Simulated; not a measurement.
`C[SiH2][NH][ZnH]` + `BS` → `B[S][ZnH]` + `C[SiH2]N` at 298.15 K and 1 bar (ligand exchange at a Zn–N bond).

Computed with an electronic-structure code on PBE0-D4/def2-TZVP structures; ΔE is electronic, products minus reactants. CCSD(T)/CBS adds triple-zeta CCSD(T) − MP2 to the extrapolated MP2 energy (def2 sets, frozen cores). This one scheme is used for every species. Scalar relativity is left out up to krypton. One conformer a species, not always the lowest.

| species | CCSD(T)/CBS energy (Eh) | H − E (kJ/mol) | S (J/(mol·K)) |
| --- | --- | --- | --- |
| `C[SiH2][NH][ZnH]` | -2164.46335 | 220.6 | 357.3 |
| `BS` | -424.38198 | 90.6 | 245.0 |
| `B[S][ZnH]` | -2202.78318 | 91.3 | 306.3 |
| `C[SiH2]N` | -386.08232 | 225.7 | 304.4 |

H − E and S are ideal-gas, rigid-rotor, harmonic terms from PBE0-D4/def2-TZVP, for one conformer and one mirror image of each species. 1 Eh = 2625.50 kJ/mol, R = 8.31446 J/(mol·K).

**Question.** By hand: ΔE, ΔH, ΔS and ΔG.

**Answer.** ΔE = (-2202.78318) + (-386.08232) − (-2164.46335) − (-424.38198) = -0.02017 Eh = -53.0 kJ/mol. Δ(H − E) = 91.3 + 225.7 − 220.6 − 90.6 = 5.8, so ΔH = -47.2 kJ/mol. ΔS = 306.3 + 304.4 − 357.3 − 245.0 = 8.4 J/(mol·K). ΔG = -47.2 − 298.15 × (8.4)/1000 = -49.7 kJ/mol.

**Question.** By hand: the equilibrium constant, and the temperature at which ΔG would vanish if ΔH and ΔS stayed fixed.

**Answer.** log₁₀ K = −ΔG/(RT ln 10) = 8.7. ΔH and −TΔS have one sign here, so there is no such temperature.

The number of gas molecules stays the same, so ΔS is small and ΔH decides. A doubt of 5 kJ/mol in ΔE shifts log₁₀ K by 0.9 here. Other conformers and mirror images would add mixing entropy, several J/(mol·K) or more a flexible species. Modes under 60 cm⁻¹, often nearly free rotors, make the harmonic entropy too high. These are equilibria of isolated gas molecules and say nothing of rates. Largest T1 diagnostic: 0.017 (customary marks: 0.02 for closed shells, 0.045 for open ones).

ΔS is within the doubt of such terms, so its sign, and with it that verdict, could turn.

Wall-clock times of runs on species here (5 to 11 atoms): PBE0-D4/def2-TZVP relaxation (4 runs), 4.1 to 52 s each; PBE0-D4/def2-TZVP vibrational analysis (4 runs), 8 s to 2.6 min each. They ran on 2 to 4 threads of AMD EPYC 7R13 or Intel Xeon Platinum 8488C (where recorded). Some hosts were shared with other jobs. The program was a development build.
